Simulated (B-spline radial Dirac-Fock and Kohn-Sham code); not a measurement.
**Total and shell-resolved photoionisation of Rn⁵⁺**

System: radon as Rn⁵⁺, configuration [Xe] 4f14 5d10 6s2 6p1.

These are calculated numbers from a radial B-spline solver; the model is independent-particle photoionisation in a Dirac-Hartree-Slater potential with a Latter tail, all multipoles, thresholds from Dirac-Fock ΔSCF.

Computed thresholds (eV): K 98459.3, L1 18122.0, L2 17397.1, L3 14678.2, M1 4549.7, M2 4224.3, M3 3603.4, M4 3081.3, M5 2953.3, N1 1164.9, N2 1021.1, N3 863.8, N4 631.4, N5 602.1, N6 296.3, N7 289.5, O1 281.3, O2 227.1, O3 194.4, O4 113.5, O5 109.1, P1 77.03, P2 64.17, P3 58.54.

```csv
photon energy (eV),total (b),K (%),L (%),M (%),N (%),O (%),P (%)
64.4,128000,–,–,–,–,–,100.0
79,206000,–,–,–,–,–,100.0
93.9,146000,–,–,–,–,–,100.0
100,131700,–,–,–,–,–,100.0
152,1.003e+06,–,–,–,–,93.3,6.7
400,4.665e+06,–,–,–,91.0,8.6,0.4
1000,2.116e+06,–,–,–,91.7,8.0,0.2
1486.9,1.024e+06,–,–,–,90.4,9.3,0.3
1610,870400,–,–,–,90.0,9.7,0.3
2984.4,585300,–,–,61.4,33.7,4.7,0.2
3160,720100,–,–,72.5,24.0,3.4,0.1
5414.7,246800,–,–,77.5,19.2,3.2,0.1
6000,191600,–,–,77.4,19.2,3.3,0.1
99200,2135,77.7,16.9,4.0,1.0,0.2,0.0
134000,985.7,78.8,16.1,3.8,1.0,0.2,0.0
200000,346.2,79.7,15.4,3.7,1.0,0.2,0.0
```

Q: With what power of the photon energy does the total fall between 134000 and 200000 eV?

A: As E^-2.61. The non-relativistic Born limit for an s electron far above threshold is E^-3.5; near threshold and at relativistic energies the fall is slower.
